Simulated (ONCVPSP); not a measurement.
## neptunium: variants of one ONCV potential

Base potential:

Np (Z = 93), optimised norm-conserving Vanderbilt (ONCV), made with ONCVPSP 4.0.1 (PBE, fully relativistic). Core [Xe] 4f14 5d10, reference 5f4 6s2 6p6 6d1.5 7s1.5. Waves: 6s+7s: rc 2.65 bohr, ncon 4, nbas 7, qcut 5.6 1/bohr, 2 projectors; 6p: rc 2.00 bohr, ncon 3, nbas 6, qcut 3.9 1/bohr, 2 projectors, debl 2.4 Ha; 6d: rc 4.00 bohr, ncon 4, nbas 8, qcut 3.8 1/bohr, 2 projectors, debl 0.4 Ha; 5f: rc 1.90 bohr, ncon 4, nbas 9, qcut 7.3 1/bohr, 2 projectors, debl 1.9 Ha. Local part: polynomial inside 1.70 bohr (lpopt 5, dvloc0 2 Ha). Core correction: Teter function, fcfact 2, rcfact 1.45.

Open shells are filled in proportion to 2j + 1.

Cutoffs, loose and tight: the cutoffs (Ha) at which the residual kinetic energy of the hardest occupied pseudo-wave falls to 1 and 0.1 mHa per electron. They do not see the model core or the augmentation charge, which bear on the density cutoff. Test errors are all-electron minus pseudo excitation energies from the reference, over the configurations 5f4 6s2 6p6 6d1 7s2; 5f4 6s2 6p6 6d1 7s1; 5f4 6s2 6p6 6d1 7s0; 5f4 6s2 6p6 6d2 7s0. A dash means not determined; rows that change the core or the reference have their own tests.

A true bound ghost makes a file unfit for plane-wave use even where its test errors are small: the radial tests pick states by their node count and pass the ghost by.

| change | outcome | cutoff, loose | cutoff, tight | bound ghosts | GHOST(+) flags above zero | largest test error (meV) |
| --- | --- | --- | --- | --- | --- | --- |
| base | generated | 27 Ha | 87 Ha | d5/2 | s | -6.3 |
| s: qcut 3.6; p: qcut 2.5; d: qcut 2.5; f: qcut 4.8 | generated | 102 Ha | 147 Ha | none | s, d5/2, d3/2 | -9.4 |
| s: qcut 4.1; p: qcut 2.8; d: qcut 2.8; f: qcut 5.3 | generated | 98 Ha | 127 Ha | none | s, d3/2 | -7.7 |
| s: qcut 4.7; p: qcut 3.3; d: qcut 3.2; f: qcut 6.2 | generated | 89 Ha | 104 Ha | none | s | -6.7 |
| s: qcut 5.2; p: qcut 3.6; d: qcut 3.5; f: qcut 6.8 | generated | 49 Ha | 96 Ha | none | s | -6.4 |
| s: qcut 5.7; p: qcut 4; d: qcut 3.9; f: qcut 7.4 | generated | 27 Ha | 84 Ha | none | s | -6.3 |
| s: qcut 6.1; p: qcut 4.2; d: qcut 4.1; f: qcut 8 | generated | 29 Ha | 32 Ha | d3/2 | s | -6.4 |
| s: qcut 6.6; p: qcut 4.6; d: qcut 4.5; f: qcut 8.7 | generated | 31 Ha | 35 Ha | none | s | -5.9 |
| s: qcut 7.2; p: qcut 5; d: qcut 4.9; f: qcut 9.4 | generated | 34 Ha | 38 Ha | none | s | -5.3 |
| s: qcut 7.5; p: qcut 5.2; d: qcut 5.1; f: qcut 9.8 | generated | 35 Ha | 40 Ha | none | s, p3/2 | -4.8 |
| s: qcut 8.2; p: qcut 5.7; d: qcut 5.6; f: qcut 10.7 | failed: oncvpsp_r: lschvkbb convergence ERROR, n= 1 l= 0 | – | – | – | – | – |

Timing: 10 timed runs behind this (1 unconverged or failed) lasted 3.6 to 10 s of wall time each (median 9.7 s), on one thread (processor not recorded).
